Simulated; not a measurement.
Species: H$_{4}$Ge, SMILES `[GeH4]` (charge 0, multiplicity 1), formula H₄Ge.

**Question.** How many basis functions does frozen-core CCSD(T)/cc-pVTZ // B3LYP-D3(BJ)/def2-TZVP use, how many core orbitals are frozen, and how many electrons are correlated?

**Answer.** 99 basis functions and 9 frozen orbitals, which leaves 18 correlated electrons (filled d shells below the valence shell are correlated). Core time is of the order of seconds.
